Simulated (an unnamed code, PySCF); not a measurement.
Reaction R1 → P1 + P2, each structure at its B3LYP-D3(BJ)/def2-SVP stationary point, reached from a drawn start (curvature not checked).
R1: C8H10 (SMILES CCc1ccccc1), charge 0, multiplicity 1.
P1, CH3 (SMILES [CH3]) (charge 0, multiplicity 2):
```tsv
atom	x (Å)	y (Å)	z (Å)
C	0.0000	0.0000	0.0000
H	1.0802	-0.1491	0.0296
H	-0.6684	-0.8610	-0.0430
H	-0.4118	1.0100	0.0134
```
P2: C7H7 (SMILES [CH2]c1ccccc1), charge 0, multiplicity 2.

```csv
level,reaction energy (kcal/mol),cost
HF/cc-pVDZ,45.63,-
HF/cc-pVTZ,44.28,-
HF/cc-pVQZ,44.16,-
SVWN5/def2-TZVPP,97.52,×0.8
PBE/def2-TZVPP,80.18,×1
PBE-D3(BJ)/def2-TZVPP,82.12,×1
PBE-D4/def2-TZVPP,82.16,×1
BLYP/def2-TZVPP,72.83,×1
BLYP-D3(BJ)/def2-TZVPP,76.59,×1
BLYP-D4/def2-TZVPP,76.87,×1
r2SCAN/def2-TZVPP,74.27,×2
r2SCAN-D3(BJ)/def2-TZVPP,74.97,×2
r2SCAN-D4/def2-TZVPP,74.92,×2
B3LYP/def2-TZVPP,75.43,×2
B3LYP-D3(BJ)/def2-TZVPP,78.52,×2
B3LYP-D4/def2-TZVPP,78.45,×2
PBE0/def2-TZVPP,80.14,×1
PBE0-D3(BJ)/def2-TZVPP,81.88,×1
PBE0-D4/def2-TZVPP,81.87,×1
M06-2X/def2-TZVPP,85.38,-
wB97X-V/def2-TZVPP,85.09,×3
wB97M-V/def2-TZVPP,85.00,×3
MP2/cc-pVDZ,110.00,-
MP2/cc-pVTZ,112.52,-
MP2/cc-pVQZ,113.77,×4
"MP2/CBS(cc-pVTZ, cc-pVQZ)",114.77,-
SCS-MP2/cc-pVDZ,106.36,-
SCS-MP2/cc-pVTZ,109.14,-
SCS-MP2/cc-pVQZ,110.61,-
CCSD/cc-pVDZ,81.00,-
CCSD/cc-pVTZ,81.41,-
CCSD(T)/cc-pVDZ,84.03,×10
CCSD(T)/cc-pVTZ,85.14,×700*
"MP2/CBS(cc-pVTZ, cc-pVQZ) + ΔCCSD(T)/cc-pVTZ",87.38,×700*
```

P less R. No zero-point or thermal terms; singlets are restricted closed shells; open shells are unrestricted. One arrangement of each flexible species, with no search for the lowest.

Correlated levels freeze the cores. CBS: X⁻³ extrapolation of the correlation energy, Hartree–Fock from the larger set.

Doubts at one or more of the structures used: a spin-contaminated determinant (HF/cc-pVDZ, HF/cc-pVTZ, HF/cc-pVQZ, MP2/cc-pVDZ, MP2/cc-pVTZ, MP2/cc-pVQZ, MP2/CBS(cc-pVTZ, cc-pVQZ), SCS-MP2/cc-pVDZ, SCS-MP2/cc-pVTZ, SCS-MP2/cc-pVQZ, CCSD/cc-pVDZ, CCSD/cc-pVTZ, CCSD(T)/cc-pVDZ, CCSD(T)/cc-pVTZ, MP2/CBS(cc-pVTZ, cc-pVQZ) + ΔCCSD(T)/cc-pVTZ).

The values were computed with the unnamed code with Gaussian orbitals; PySCF for M06-2X and the D3/D4 terms. Each number belongs to the level named beside it.

Costs are rough ratios of core time to PBE/def2-TZVPP (about 30 s over the structures, on one shared machine); a dash marks a level with no comparable run of its own. A star marks coupled-cluster runs past 200 virtual orbitals, where the program's memory plan changes under this machine's limit, so their costs aren't comparable with smaller runs.
